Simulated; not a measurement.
Correlation energies from several functionals, in hartree. Species: Se4+ [Ar] 3d10 4s2; O+ [He] 2s2 2p3; K4+ [Ne] 3s2 3p3; Bh [Rn] 5f14 6d5 7s2. Method: non-relativistic Kohn-Sham, exchange-only LDA, spin-polarised, spherical densities, point nucleus; computed with a radial shooting solver on a logarithmic mesh with Libxc functionals. Every spin shell is full or empty, so the densities are truly spherical. Functionals are evaluated on that one density, not self-consistently.

functional     Se4+        O+       K4+       Bh
PW92        -2.8606  -0.45793   -1.2608  -11.537
VWN5        -2.8740  -0.46057   -1.2674  -11.582
PZ          -2.8579  -0.45091   -1.2539  -11.548
Wigner      -1.6152  -0.27326  -0.71597  -5.7063
PBEsol      -1.7115  -0.22537  -0.67401  -7.7572
P86         -1.7022  -0.20466  -0.65803  -7.8038
AM05        -2.6408  -0.40872   -1.1441  -10.941
revTPSS     -1.5178  -0.19984  -0.59139  -7.0163
SCAN        -1.5049  -0.18885  -0.57391  -7.0485

Time and hardware: 4 timed runs behind this took 0.07 to 0.33 s of wall time each, on one thread (processor not recorded).
